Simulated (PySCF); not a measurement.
Cost against size for one kind of job: GIAO PBE0/pcSseg-1 NMR shielding, non-relativistic, gas phase (PySCF); work: shieldings, ring-centre shieldings, charges and field gradients. Hardware: an Arm Neoverse V1 with one thread, shared host. Times come from a shared host and carry two figures at best.

```json
{"species (SMILES)": "N#CC1=C[SiH2][C@@H]1F", "atoms": "11", "electrons": "58", "basis functions": "146", "SCF cycles": "14", "wall time": "19 s"}
{"species (SMILES)": "COc1n[se]cc1F", "atoms": "12", "electrons": "86", "basis functions": "180", "SCF cycles": "13", "wall time": "26 s"}
{"species (SMILES)": "C#C[C@@H]1C=C[C@@H]1NC=O", "atoms": "16", "electrons": "64", "basis functions": "188", "SCF cycles": "16", "wall time": "28 s"}
{"species (SMILES)": "O=CNC1=C[C@@H]2C=C[C@H]12", "atoms": "16", "electrons": "64", "basis functions": "188", "SCF cycles": "15", "wall time": "46 s"}
{"species (SMILES)": "O=COc1ccc(=O)oc1", "atoms": "14", "electrons": "72", "basis functions": "190", "SCF cycles": "15", "wall time": "27 s"}
{"species (SMILES)": "CCP1CCCC1", "atoms": "20", "electrons": "64", "basis functions": "191", "SCF cycles": "12", "wall time": "27 s"}
{"species (SMILES)": "CP1CCCCC1", "atoms": "20", "electrons": "64", "basis functions": "191", "SCF cycles": "14", "wall time": "29 s"}
{"species (SMILES)": "C#Cp1c(C)ccc1[SiH3]", "atoms": "18", "electrons": "80", "basis functions": "212", "SCF cycles": "14", "wall time": "41 s"}
{"species (SMILES)": "CC(=O)c1ncc(Br)nn1", "atoms": "14", "electrons": "98", "basis functions": "214", "SCF cycles": "14", "wall time": "44 s"}
{"species (SMILES)": "CC(=O)c1cnnnc1Br", "atoms": "14", "electrons": "98", "basis functions": "214", "SCF cycles": "14", "wall time": "64 s"}
{"species (SMILES)": "CC[C@@H]1OC[C@@H](C#N)[C@H]1F", "atoms": "20", "electrons": "76", "basis functions": "220", "SCF cycles": "14", "wall time": "48 s"}
{"species (SMILES)": "Cc1cpc(C(C)C)pc1", "atoms": "22", "electrons": "90", "basis functions": "244", "SCF cycles": "14", "wall time": "?"}
{"species (SMILES)": "CP(C)c1ccccc1P", "atoms": "22", "electrons": "90", "basis functions": "244", "SCF cycles": "14", "wall time": "59 s"}
```

**Question.** Estimate the withheld figures.

**Answer.** `Cc1cpc(C(C)C)pc1`: 73 s.
